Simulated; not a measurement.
The boron ion B2+, 3 electrons, occupied as [He] 2s1.

Method: scalar-relativistic Kohn-Sham, PBE, spin-polarised, spherical densities, finite nucleus; open shells are filled with parallel spins first; Fermi nuclear charge, rms radius 2.406 fm; computed with a radial shooting solver on a logarithmic mesh with Libxc functionals.

Energy parts (hartree):
total: -23.39663
kinetic: 23.35767
electron-nucleus: -51.10791
Hartree: 7.58980
exchange-correlation: -3.23620

Orbitals (lengths in bohr, moments of r in powers of bohr):
orbital,occ.,eigenvalue (hartree),<r^2>
1s up,1,-7.76676,0.1462
1s down,1,-7.73727,0.1459
2s up,1,-1.20045,3.085
2p up,0,-0.97553,3.012

The highest occupied level is 2s up at -32.666 eV. Summed over all electrons, <r^2> = 3.377 bohr^2, which gives a Langevin (diamagnetic) susceptibility term of -2.67 x 10^-6 cm^3/mol. The electron density at the nucleus is 72.83 e/bohr^3 (large components only). Spin moment in Bohr magnetons: 1. The density falls to 0.001 e/bohr^3 at r = 2.85 bohr. For comparison, the ionisation energy in NIST's Atomic Spectra Database is 37.931 eV (measured). In exact Kohn-Sham theory the highest level is minus the ionisation energy, but local and semilocal functionals leave it too shallow, through self-interaction and a potential that decays too fast; potentials with the right tail come closer. The spin density at the nucleus is 2.503 e/bohr^3 (1s 0.040, 2s 2.463).

The calculation behind this needed 0.06 s (wall time) on one thread (processor not recorded).
